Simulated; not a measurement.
Relaxation of SnF3(CH3) (start shape: trigonal monopyramidal, C at the apex). Method: PBE-D3(BJ)/def2-TZVP with def2 ECPs, restricted.

Input:
```yaml
crystal:
  periodic: [false, false, false]
  atoms:
    - { symbol: Sn, position_ang: [0.0, 0.0, -1.2459] }
    - { symbol: C, position_ang: [0.0, 0.0, 0.973] }
    - { symbol: H, position_ang: [-1.0275, 0.0, 1.3369] }
    - { symbol: H, position_ang: [0.5137, -0.8898, 1.3369] }
    - { symbol: H, position_ang: [0.5137, 0.8898, 1.3369] }
    - { symbol: F, position_ang: [2.0229, 0.0, -1.2459] }
    - { symbol: F, position_ang: [-1.0114, 1.7518, -1.2459] }
    - { symbol: F, position_ang: [-1.0114, -1.7518, -1.2459] }
basis:
  gaussian: { orbitals: def2-TZVP }
hamiltonian:
  xc: pbe
  dispersion: d3bj
magnetization:
  spin_polarized: false
relax:
  f_tol: 0.004
  max_steps: 150
  escape_saddle: false
```

Output:

```
[...]
integrals: 0.10 GiB planned
1168 factors; their error is unknown
mean field: 0.71 GiB planned
mean field evaluation 1: about -15047.5625 eV, gradient 9.3e1 eV
mean field evaluation 2: about -14976.9450 eV, gradient 2.1e2 eV
mean field evaluation 4: about -15061.1716 eV, gradient 3.8e1 eV
mean field evaluation 8: about -15064.2562 eV, gradient 6.1e-2 eV
mean field evaluation 16: about -15064.2363 eV, gradient 4.2e-4 eV
mean field -15064.23625434 eV, -553.6004714408 hartree, gradient 1.5e-5 eV, S^2 0.000000; 0 other end points of the search recorded, 0 dependent functions left out
the calculation of the forces begins
reference -15064.23630355 eV, -553.6004732494 hartree; 29, 29 occupied and 163, 163 virtual orbitals, 1168 factors
relax step   1: F+E_penalty+E_count = -15064.36832414 eV  Δ(F+E_penalty+E_count) = +0.000e0 eV  max|allowed force component| = 3.551e0 eV/Å  Δτ_max = 0.0000 Å  (33 SCF iters, accepted)
these checks for a lower state are left out or cut short: starts, cluster_reference, orbital_swaps, neighbouring_geometries, increment
integrals: 0.10 GiB planned
1168 factors; their error is unknown
mean field: 0.71 GiB planned
mean field -15065.06882382 eV, -553.6310678049 hartree, gradient 9.3e-6 eV, S^2 0.000000; 0 other end points of the search recorded, 0 dependent functions left out
the calculation of the forces begins
reference -15065.06887420 eV, -553.6310696566 hartree; 29, 29 occupied and 163, 163 virtual orbitals, 1168 factors
relax step   2: F+E_penalty+E_count = -15065.20104628 eV  Δ(F+E_penalty+E_count) = -8.327e-1 eV  max|allowed force component| = 1.160e0 eV/Å  Δτ_max = 0.1949 Å  (38 SCF iters, accepted)
these checks for a lower state are left out or cut short: starts, cluster_reference, orbital_swaps, neighbouring_geometries, increment
integrals: 0.10 GiB planned
1168 factors; their error is unknown
mean field: 0.71 GiB planned
mean field evaluation 32: about -15065.7055 eV, gradient 1.2e-2 eV
mean field -15065.68490660 eV, -553.6537084294 hartree, gradient 2.0e-5 eV, S^2 0.000000; 0 other end points of the search recorded, 0 dependent functions left out
the calculation of the forces begins
reference -15065.68495918 eV, -553.6537103617 hartree; 29, 29 occupied and 163, 163 virtual orbitals, 1168 factors
relax step   3: F+E_penalty+E_count = -15065.81581272 eV  Δ(F+E_penalty+E_count) = -6.148e-1 eV  max|allowed force component| = 4.376e-1 eV/Å  Δτ_max = 0.2000 Å  (37 SCF iters, accepted)
these checks for a lower state are left out or cut short: starts, cluster_reference, orbital_swaps, neighbouring_geometries, increment
integrals: 0.10 GiB planned
1168 factors; their error is unknown
mean field: 0.71 GiB planned
mean field -15065.89199716 eV, -553.6613188674 hartree, gradient 2.4e-5 eV, S^2 0.000000; 0 other end points of the search recorded, 0 dependent functions left out
the calculation of the forces begins
reference -15065.89205141 eV, -553.6613208610 hartree; 29, 29 occupied and 163, 163 virtual orbitals, 1168 factors
relax step   4: F+E_penalty+E_count = -15066.01960398 eV  Δ(F+E_penalty+E_count) = -2.038e-1 eV  max|allowed force component| = 3.130e-1 eV/Å  Δτ_max = 0.1950 Å  (38 SCF iters, accepted)
these checks for a lower state are left out or cut short: starts, cluster_reference, orbital_swaps, neighbouring_geometries, increment
integrals: 0.10 GiB planned
1168 factors; their error is unknown
mean field: 0.71 GiB planned
mean field -15065.89858457 eV, -553.6615609501 hartree, gradient 2.4e-5 eV, S^2 0.000000; 0 other end points of the search recorded, 0 dependent functions left out
the calculation of the forces begins
reference -15065.89863902 eV, -553.6615629513 hartree; 29, 29 occupied and 163, 163 virtual orbitals, 1168 factors
relax step   5: F+E_penalty+E_count = -15066.02662582 eV  Δ(F+E_penalty+E_count) = -7.022e-3 eV  max|allowed force component| = 1.592e-1 eV/Å  Δτ_max = 0.0275 Å  (32 SCF iters, accepted)
these checks for a lower state are left out or cut short: starts, cluster_reference, orbital_swaps, neighbouring_geometries, increment
integrals: 0.10 GiB planned
1168 factors; their error is unknown
mean field: 0.71 GiB planned
mean field -15065.89991513 eV, -553.6616098472 hartree, gradient 2.4e-5 eV, S^2 0.000000; 0 other end points of the search recorded, 0 dependent functions left out
the calculation of the forces begins
reference -15065.89996955 eV, -553.6616118472 hartree; 29, 29 occupied and 163, 163 virtual orbitals, 1168 factors
relax step   6: F+E_penalty+E_count = -15066.02781515 eV  Δ(F+E_penalty+E_count) = -1.189e-3 eV  max|allowed force component| = 1.088e-3 eV/Å  Δτ_max = 0.0060 Å  (33 SCF iters, accepted)
integrals: 0.10 GiB planned
1168 factors; their error is unknown
mean field: 0.71 GiB planned
mean field evaluation 64: about -15065.9181 eV, gradient 3.3e-1 eV
mean field -15065.89991513 eV, -553.6616098472 hartree, gradient 2.4e-5 eV, S^2 0.000000; 1 other end points of the search recorded, 0 dependent functions left out
the calculation of the forces begins
reference -15065.89996955 eV, -553.6616118472 hartree; 29, 29 occupied and 163, 163 virtual orbitals, 1168 factors
Total energy: -15066.02786958 eV, -553.6663120865 hartree
Atom 0 at    -0.000232     0.000000    -0.897425 Å, force    -0.000305     0.000000    -0.001081 eV/Å
Atom 1 at     0.000031    -0.000000     1.231359 Å, force     0.000262     0.000000     0.000135 eV/Å
Atom 2 at    -1.041642     0.000000     1.569027 Å, force     0.001088    -0.000000     0.000016 eV/Å
Atom 3 at     0.520992    -0.902175     1.568714 Å, force    -0.000635     0.001065    -0.000223 eV/Å
Atom 4 at     0.520992     0.902175     1.568714 Å, force    -0.000635    -0.001065    -0.000223 eV/Å
Atom 5 at     1.760513     0.000000    -1.679625 Å, force    -0.000573     0.000000     0.000527 eV/Å
Atom 6 at    -0.880327     1.524626    -1.680332 Å, force     0.000399    -0.000583     0.000425 eV/Å
Atom 7 at    -0.880327    -1.524626    -1.680332 Å, force     0.000399     0.000583     0.000425 eV/Å
Dipole moment:    -0.000227     0.000000     0.963854 e Å
```

Vibrations at the relaxed geometry, end of the output:

```
Total energy: -15066.02787170 eV, -553.6663121643 hartree
Atom 0 at    -0.000232     0.000000    -0.897425 Å, force     0.000072    -0.000000    -0.001082 eV/Å
Atom 1 at     0.000031     0.000000     1.231359 Å, force     0.000264     0.000000     0.000135 eV/Å
Atom 2 at    -1.041642     0.000000     1.569027 Å, force     0.001084    -0.000000     0.000015 eV/Å
Atom 3 at     0.520992    -0.902175     1.568714 Å, force    -0.000636     0.001065    -0.000223 eV/Å
Atom 4 at     0.520992     0.902175     1.568714 Å, force    -0.000636    -0.001065    -0.000223 eV/Å
Atom 5 at     1.760513     0.000000    -1.679625 Å, force    -0.000694    -0.000000     0.000633 eV/Å
Atom 6 at    -0.880327     1.524626    -1.680332 Å, force     0.000273    -0.000585     0.000372 eV/Å
Atom 7 at    -0.880327    -1.524626    -1.680332 Å, force     0.000273     0.000585     0.000372 eV/Å
Dipole moment:    -0.000228     0.000000     0.963855 e Å
Vibrations: 29.66 113.78 113.79 163.12 163.75 184.89 514.32 605.78 607.91 608.01 778.99 779.00 1178.04 1400.00 1400.01 3010.41 3120.05 3120.14 cm⁻¹, zero-point energy 1.109141 eV
```

Outcome: the intended bonds are there, in a shape that is tetrahedral; minimum. Bonds are judged by distance (1.2 times the sum of covalent radii, 1.32 for bridging hydrogen, 1.5 where pieces are held stiffly; atoms across a flat four-ring of two O, N, S or halogen bridges, and doubly bridged s-block atoms, are not joined).
